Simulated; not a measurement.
Reactions of `C[N](C)[InH][OH]`.

Calculated with an electronic-structure code (gas phase, PBE0-D4/def2-TZVP geometries, no zero-point term in ΔE). CCSD(T)/CBS adds triple-zeta CCSD(T) − MP2 to the extrapolated MP2 energy (def2 sets, frozen cores). This one scheme is used for every species. Triplets are unrestricted, without spin–orbit coupling. Elements past krypton have def2 core potentials. For Br, Cd, In, Na outer-core shells are correlated without core-valence functions, which leaves a few kJ/mol of doubt a bond. Scalar relativity is left out up to krypton. One conformer a species, not always the lowest.

Order these by ΔE at CCSD(T)/CBS, lowest first. (Best estimate.)
A. `C[N](C)[InH][OH]` + NH₃ → `[NH2][InH][OH]` + `CNC`
B. `C[N](C)[InH][OH]` + `[Na][SH]` → `C[S][Na]` + `C[NH][InH][OH]`
C. `C[N](C)[InH][OH]` + HCl → `[OH][InH][Cl]` + `CNC`
D. `C[N](C)[InH][OH]` + HBr → `C[N](C)[InH][Br]` + H₂O
E. `C[N](C)[InH][OH]` + `[CH3][Cd][NH2]` → `C[CH2][Cd][NH2]` + `C[NH][InH][OH]`
F. `C[N](C)[InH][OH]` + H₂S → `C[N](C)[InH][SH]` + H₂O
G. `C[N](C)[InH][OH]` → `[CH2]` (triplet) + `C[NH][InH][OH]`
H. `C[N](C)[InH][OH]` + H₂O → `[OH][InH][OH]` + `CNC`

D (-116.5 kJ/mol), C (-108.3 kJ/mol), F (-62.2 kJ/mol), H (-16.5 kJ/mol), E (-5.4 kJ/mol), A (+3.6 kJ/mol), B (+16.9 kJ/mol), G (+411.5 kJ/mol).

Largest T1 diagnostic: 0.017, for `[OH][InH][OH]`.

Wall-clock times of runs on species here: PBE0-D4/def2-TZVP vibrational analysis (16 runs), 0.8 s to 2.1 min each. They ran on 2 to 4 threads of AMD EPYC 7R13 or Intel Xeon Platinum 8259CL (where recorded), plus one NVIDIA H100 GPU for 2 of the runs. Some shared hosts and GPUs; development build.
